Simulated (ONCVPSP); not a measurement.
**Building the ONCV potential for neodymium (Nd) (PBE, fully relativistic).**

```
Element                 : neodymium
Generator               : ONCVPSP 4.0.1
Type                    : optimised norm-conserving Vanderbilt (ONCV)
Functional              : PBE
Relativity              : fully relativistic
Frozen core             : [Kr] 4d10
Valence charge          : 14
Reference configuration : 4f3 5s2 5p6 5d1 6s2
Partial waves           : 5s+6s: rc 2.55 bohr, ncon 3, nbas 6, qcut 4.2 1/bohr, 3 projectors, debl 2.9 Ha; 5p: rc 0.60 bohr, ncon 3, nbas 6, qcut 12.8 1/bohr, 2 projectors, debl 0.4 Ha; 5d: rc 2.90 bohr, ncon 4, nbas 8, qcut 4.3 1/bohr, 3 projectors, debl 2.8 Ha; 4f: rc 0.95 bohr, ncon 3, nbas 8, qcut 17 1/bohr, 1 projector
Local potential         : polynomial inside 0.55 bohr (lpopt 5, dvloc0 2 Ha)
Core correction         : Teter function, fcfact 1.5, rcfact 1.15
```

Open shells are filled in proportion to 2j + 1.

All-electron outer shells of the reference configuration (PBE, scalar-relativistic, ld1.x):

| shell | level (eV) | outermost node (bohr) | outermost maximum (bohr) |
| --- | --- | --- | --- |
| 4d | -123.13 | 0.29 | 0.62 |
| 5s | -43.70 | 0.72 | 1.31 |
| 5p | -24.67 | 0.77 | 1.48 |
| 4f | -6.90 | – | 0.65 |
| 6s | -3.87 | 1.74 | 3.60 |
| 5d | -2.92 | 0.87 | 2.08 |

(1) Does the generator finish with these settings?

Answers

(1) No. ONCVPSP 4.0.1 stopped with "oncvpsp_r: lschvkbb convergence ERROR, n= 2 l= 1": the bound-state solver with the separable projectors failed. The 5p radius of 0.60 bohr lies inside the outermost node of the all-electron wave at 0.77 bohr.

Time and hardware: the ONCVPSP run behind this lasted 5.5 s of wall time on one thread (processor not recorded).
